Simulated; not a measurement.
Q: All-electron atom: U I in [Rn] 5f3 7s2 7p1 (not the ground configuration). Method: Dirac Kohn-Sham, BLYP, spin-unpolarised, spherical densities, finite nucleus; open shells fill j = l - 1/2 first; Fermi nuclear charge, rms radius 5.8571 fm; computed with a radial shooting solver on a logarithmic mesh with Libxc functionals. Some entries of the table are withheld. Estimate them.

orbital,occ.,eigenvalue (eV),<r> (bohr)
1s1/2,2,-115656.3,0.01366
2s1/2,2,-21603.49,0.05655
2p1/2,2,(1),0.04576
2p3/2,4,(2),0.05599
3s1/2,2,-5454.182,0.1472
3p1/2,2,(3),0.1382
3p3/2,4,(4),0.1566
3d3/2,4,(5),0.1351
3d5/2,6,(6),0.1405
4s1/2,2,-1390.187,0.3201
4p1/2,2,-1233.538,(7)
4p3/2,4,-1003.645,(8)
4d3/2,4,-751.7641,0.3517
4d5/2,6,-709.4701,0.3626
4f5/2,6,-378.4716,0.3521
4f7/2,8,-367.4558,0.3575
5s1/2,2,(9),0.6681
5p1/2,2,(10),0.6949
5p3/2,4,(11),0.7742
5d3/2,4,-104.7204,0.8687
5d5/2,6,-96.6649,0.8970
6s1/2,2,-49.2039,1.474
6p1/2,2,-31.5710,1.648
6p3/2,4,-22.6380,1.884
5f5/2,3,-5.2534,1.462
7s1/2,2,-5.0382,3.908
5f7/2,0,-4.4195,1.512
7p1/2,1,-2.1144,5.093
7p3/2,0,-1.4214,6.003

A: 
(1) 2p1/2 eigenvalue (eV): -20855.27
(2) 2p3/2 eigenvalue (eV): -17027.65
(3) 3p1/2 eigenvalue (eV): -5108.699
(4) 3p3/2 eigenvalue (eV): -4226.891
(5) 3d3/2 eigenvalue (eV): -3670.872
(6) 3d5/2 eigenvalue (eV): -3491.882
(7) 4p1/2 <r> (bohr): 0.3183
(8) 4p3/2 <r> (bohr): 0.3549
(9) 5s1/2 eigenvalue (eV): -309.7084
(10) 5p1/2 eigenvalue (eV): -248.7529
(11) 5p3/2 eigenvalue (eV): -194.3637

The run behind this needed 0.3 s on one thread (processor not recorded).
